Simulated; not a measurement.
Reactions of `O[SiH2]N[SiH](O)O`.

Program: an electronic-structure code. Geometries: PBE0-D4/def2-TZVP. ΔE: electronic, gas phase. CBS: MP2 limit from def2 TZ/QZ plus the TZ coupled-cluster correction, frozen cores. This one scheme is used for every species, atoms too. For atomizations the MP2-based limit and the directly extrapolated one differ by several kJ/mol either way, and by 10 to 25 for some Ge, Se and Sn compounds, so smaller differences from it don't rank the levels. DFT in def2-TZVPP. No spin–orbit coupling; open shells (•) take unrestricted orbitals. Spin–orbit coupling would lower the free atoms: a little for O, Si. Elements past krypton have def2 core potentials. For Ge, Se, Zr outer-core shells are correlated without core-valence functions, so the limit isn't a true one: a few kJ/mol of doubt a bond, and 10 to 20 or more in all where bonds break to atoms. Scalar relativity is left out up to krypton. Each species was taken in one conformer, which may not be the lowest.

```json
{"reaction": "`O[SiH2]N[SiH](O)O` + `[NH2][GeH2][OH]` → `O[SiH2][NH][GeH2][OH]` + `N[SiH](O)O`", "PBE-D4 (kJ/mol)": "-5", "CCSD(T)/CBS(def2) (kJ/mol)": "-7"}
{"reaction": "`O[SiH2]N[SiH](O)O` + H–F → `O[SiH](O)N[SiH2]F` + H₂O", "PBE-D4 (kJ/mol)": "-39", "CCSD(T)/CBS(def2) (kJ/mol)": "-41"}
{"reaction": "`O[SiH2]N[SiH](O)O` → `N[SiH](O)O` + `O[SiH]`", "PBE-D4 (kJ/mol)": "254", "CCSD(T)/CBS(def2) (kJ/mol)": "266"}
{"reaction": "`O[SiH2]N[SiH](O)O` + `[F][Zr]([F])([F])[SeH]` → `O[SiH2]N[SiH](O)F` + `[OH][Zr]([F])([F])[SeH]`", "PBE-D4 (kJ/mol)": "7", "CCSD(T)/CBS(def2) (kJ/mol)": "-5"}
{"reaction": "`O[SiH2]N[SiH](O)O` → 7 H• + N• + 3 O• + 2 Si•", "PBE-D4 (kJ/mol)": "4941", "CCSD(T)/CBS(def2) (kJ/mol)": "4945"}
{"reaction": "`O[SiH2]N[SiH](O)O` + `C[SiH2]N[SiH2]Cl` → `C[SiH2]N[SiH2]O` + `O[SiH](O)N[SiH2]Cl`", "PBE-D4 (kJ/mol)": "6", "CCSD(T)/CBS(def2) (kJ/mol)": "6"}
{"reaction": "`O[SiH2]N[SiH](O)O` + HCl → `O[SiH2]N[SiH](O)Cl` + H₂O", "PBE-D4 (kJ/mol)": "6", "CCSD(T)/CBS(def2) (kJ/mol)": "10"}
{"reaction": "`O[SiH2]N[SiH](O)O` + HCl → `O[SiH](O)N[SiH2]Cl` + H₂O", "PBE-D4 (kJ/mol)": "-5", "CCSD(T)/CBS(def2) (kJ/mol)": "-1"}
{"reaction": "`O[SiH2]N[SiH](O)O` + `CBS` → `O[SiH2]CBS` + `N[SiH](O)O`", "PBE-D4 (kJ/mol)": "62", "CCSD(T)/CBS(def2) (kJ/mol)": "68"}
{"reaction": "`O[SiH2]N[SiH](O)O` + H₂ → `O[SiH3]` + `N[SiH](O)O`", "PBE-D4 (kJ/mol)": "63", "CCSD(T)/CBS(def2) (kJ/mol)": "65"}
```

Largest T1 diagnostic: 0.016, for `[F][Zr]([F])([F])[SeH]`.

Wall times of runs on species here (2 to 14 atoms): PBE0-D4/def2-TZVPP single point (20 runs), 0.05 to 14 s each on 2 to 4 threads, plus one NVIDIA H100 GPU for 7 of the runs; PBE-D4/def2-TZVPP single point (20 runs), 0.1 to 15 s each on 2 to 4 threads, plus one NVIDIA H100 GPU for 7 of the runs; PBE0-D4/def2-TZVP relaxation (20 runs), 0.15 s to 1.9 min each on 2 to 4 threads, plus one NVIDIA H100 GPU for 8 of the runs; PBE0-D4/def2-TZVP vibrational analysis (12 runs), 0.15 s to 4.1 min each on 2 to 4 threads, plus one NVIDIA H100 GPU for one of the runs. They ran on various AMD EPYC and Arm Neoverse processors (where recorded). Some hosts and some GPUs were shared, so the times are rough. The program was a development build.
